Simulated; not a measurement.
Program: an electronic-structure code. Geometries: PBE0-D4/def2-TZVP. ΔE: electronic, gas phase. CCSD(T)/CBS adds triple-zeta CCSD(T) − MP2 to the extrapolated MP2 energy (def2 sets, frozen cores). This one scheme is used for every species. Functionals use def2-TZVPP. For Ga outer-core shells are correlated without core-valence functions, which leaves a few kJ/mol of doubt a bond. Scalar relativity is left out up to krypton. Each species was taken in one conformer, which may not be the lowest.

Consider the ligand exchange at a Ga–O bond: `C[O][Ga]([OH])[SH]` + CH₃OH → `C[O][Ga]([SH])[O]C` + H₂O.

`C[O][Ga]([OH])[SH]`:

```xyz
10

C    -1.795    0.409    0.312
O    -0.513    0.939    0.080
Ga    0.928   -0.065   -0.168
O     2.469    0.766   -0.462
S     0.841   -2.247   -0.108
H    -2.454    0.633   -0.533
H    -1.796   -0.679    0.460
H    -2.222    0.867    1.210
H     2.379    1.723   -0.462
H     2.163   -2.345   -0.330
```

CH₃OH:

Cartesian coordinates in Å:
```
C -0.265 0.208 -0.116
O 1.061 -0.250 0.018
H -0.239 1.072 -0.781
H -0.696 0.527 0.841
H -0.924 -0.546 -0.563
H 1.063 -1.011 0.602
```

`C[O][Ga]([SH])[O]C`:

```xyz
13

C     1.254   -1.252    1.696
O     0.485   -0.271    1.044
Ga   -0.009   -0.394   -0.656
S     0.496   -2.118   -1.898
O    -0.949    0.948   -1.321
C    -1.302    2.074   -0.546
H     2.270   -0.883    1.874
H     1.332   -2.191    1.132
H     0.800   -1.482    2.665
H    -0.159   -1.596   -2.950
H    -2.392    2.151   -0.487
H    -0.921    2.980   -1.027
H    -0.907    2.035    0.475
```

H₂O:

```xyz
3

O    -0.105   -0.130   -0.351
H     0.293    0.716   -0.138
H    -0.188   -0.586    0.489
```

(1) Is it downhill or uphill in electronic energy at CCSD(T)/CBS, and by how much? (An estimate is asked.)

(2) What do these levels give: ωB97M-V, B2PLYP, PBE, PBE0, HF/def2-TZVPP, MP2/CBS(def2)? (An estimate is asked.)

Largest T1 diagnostic among the species: 0.014.

Answers

(1) The program gave: Nearly level: ΔE = +0.4 kcal/mol.

(2) The program gave: ωB97M-V 1.3, B2PLYP 1.4, PBE 2.0, PBE0 1.9, HF/def2-TZVPP 2.3, MP2/CBS(def2) 0.3 kcal/mol.

The D4 term adds −1.3 kcal/mol with B3LYP and −0.8 kcal/mol with PBE0; it sums over pairs of atoms, weighted by their polarisabilities, and B3LYP, whose exchange is more repulsive, gets the larger term. In def2-TZVPP, CCSD(T) changes the Hartree–Fock value by −1.7 kcal/mol (the triples alone add −0.3 kcal/mol) and MP2 changes it by −1.9 kcal/mol.

B3LYP here is the variant with VWN-RPA as its local correlation; programs differ in this.

Wall times of runs on species here (3 to 13 atoms): PBE0-D4/def2-TZVPP single point (4 runs), 0.2 to 6 s each on 2 threads, plus one NVIDIA H100 GPU for one of the runs; B97M-V/def2-TZVPP single point (2 runs), 0.55 to 4.3 s each on 2 threads; wB97M-V/def2-TZVPP single point (4 runs), 0.55 to 16 s each on 2 threads, plus one NVIDIA H100 GPU for one of the runs; CCSD(T)/def2-TZVPP single point (4 runs), 0.3 to 11 s each on 2 threads, plus one NVIDIA H100 GPU for 2 of the runs; PBE0-D4/def2-TZVP relaxation (4 runs), 0.8 to 92 s each on 2 threads, plus one NVIDIA H100 GPU for 2 of the runs; PBE0-D4/def2-TZVP vibrational analysis (2 runs), 0.8 to 29 s each on 2 threads. The processor was AMD EPYC 7R13 (where recorded). Some hosts and some GPUs were shared, so the times are rough. The program was a development build.
